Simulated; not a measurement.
Starting geometry of a relaxation: [Si(OH)4]+, ligands placed rigidly round Si2: seesaw.

```xyz
9

O     -0.1140    -0.3376     1.6463
Si    -0.1140    -0.3376     0.0216
O     -0.1140    -0.3376    -1.6030
O      1.5107    -0.3376     0.0216
O     -0.9263     1.0694     0.0216
H     -0.6694    -0.9643     2.1001
H     -0.9234    -0.5529    -2.0569
H      1.9645     0.0247    -0.7334
H     -0.6142     1.7736     0.5820
```
Charge +1, spin multiplicity 2.

Level of theory: PBE0/def2-TZVP, unrestricted.

After 20 energy evaluations the energy has fallen by 61.7 kcal/mol and the intended bonds are there, in a shape that is four-coordinate with largest angles of 118° and 117°. The end point (C1): minimum.

Final geometry:
```xyz
9

O     -0.2871    -0.5909     1.4011
Si     0.1744    -0.0619    -0.1308
O     -0.3506    -0.8702    -1.3769
O      1.7175     0.2478    -0.0673
O     -0.7940     1.2533     0.2579
H     -1.1511    -1.0121     1.5550
H     -1.2324    -0.9321    -1.7513
H      2.3726     0.0140    -0.7308
H     -0.4495     1.9523     0.8430
```

Another start of this set ends 0.76 kcal/mol lower at this level (four-coordinate with largest angles of 124° and 112°; that end against this one: another conformation, H–O–Si–O torsions 29/32/82° against 2/23/26/32/71/79°; C2). At the end point <S²> = 0.76. Bonds are judged by distance (1.2 times the sum of covalent radii, 1.32 for bridging hydrogen, 1.5 where pieces are held stiffly; atoms across a flat four-ring of two O, N, S or halogen bridges, and doubly bridged s-block atoms, are not joined).
